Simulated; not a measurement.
`CB(F)O[SiH3]`. Charge 0, multiplicity 1.

```xyz
11

C    -1.4596    1.4418   -0.2903
B    -0.1420    0.6676    0.0193
F     0.9475    1.3558    0.3956
O    -0.0337   -0.6762   -0.0709
Si    1.2385   -1.7050    0.2025
H    -1.2897    2.1750   -1.0846
H    -1.7753    2.0155    0.5864
H    -2.2739    0.7830   -0.5895
H     2.3592   -1.3909   -0.7175
H     0.7343   -3.0720   -0.0611
H     1.6946   -1.5947    1.6099
```

Q: List the harmonic frequencies (cm⁻¹, unscaled) at PBE0-D4/def2-TZVP. (Best estimate.)

A: Computed: 41, 60, 105, 105, 301, 489, 493, 657, 725, 748, 863, 915, 951, 954, 956, 973, 1263, 1356, 1404, 1458, 1469, 2239, 2243, 2257, 3053, 3115, 3160.

Q: Is this a minimum?

A: Yes, all 27 modes are real.

Q: Give the ideal-gas thermochemistry at 298.15 K and 1 bar (rigid rotor, harmonic oscillator; point group Cs, symmetry number 1).

A: Zero-point energy 193.5 kJ/mol; H(298) − E = 215.6 kJ/mol; entropy 363.9 J/(mol·K), of which translation 165.2, rotation 111.3, vibration 87.3; G(298) − E = 107.2 kJ/mol. Modes under 100 cm⁻¹ are hindered rotations or soft bends, so the harmonic entropy is rough.

Q: And at 400, 500, 600, 800 and 1000 K?

A: 
```csv
T (K),H − E (kJ/mol),S (J/mol/K),G − E (kJ/mol)
400,227.8,398.8,68.3
500,241.8,429.9,26.8
600,257.5,458.5,-17.6
800,292.7,509.1,-114.5
1000,331.9,552.7,-220.8
```

Wall-clock times of runs on this molecule (11 atoms): PBE0-D4/def2-TZVP relaxation, 75 s; PBE0-D4/def2-TZVP vibrational analysis, 2 min. They ran on 4 threads of Arm Neoverse V1. The hosts were shared with other jobs. The program was a development build.
